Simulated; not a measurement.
Problem. Species: Pu IV. Configuration: [Rn] 5f5. Method: Dirac Kohn-Sham, BLYP, spin-unpolarised, spherical densities, finite nucleus; open shells fill j = l - 1/2 first; Fermi nuclear charge, rms radius 5.8948 fm; computed with a radial shooting solver on a logarithmic mesh with Libxc functionals.

Spin-orbit splittings of the eigenvalues, e(l+1/2) - e(l-1/2), with zeta = 2 splitting/(2l+1) and mean radii in bohr:

shell  occ.  splitting (eV)  zeta (eV)  <r> j=l-1/2  <r> j=l+1/2
2p        6            4262       2841      0.04413      0.05463
3p        6           987.4      658.3       0.1336       0.1525
3d       10           198.0      79.20       0.1313       0.1369
4p        6               ?          ?       0.3070       0.3440
4d       10           47.55      19.02       0.3398       0.3508
4f       14           12.62      3.607       0.3379       0.3433
5p        6           63.31      42.21       0.6638       0.7432
5d       10           9.435      3.774       0.8269       0.8548
5f        5           1.125     0.3214        1.289        1.323
6p        6           10.57      7.050        1.559        1.784

Estimate the 4p splitting.

Solution. 260.3 eV (zeta = 173.5 eV).

Time and hardware: the calculation behind this took 0.16 s of wall time on one thread (processor not recorded).
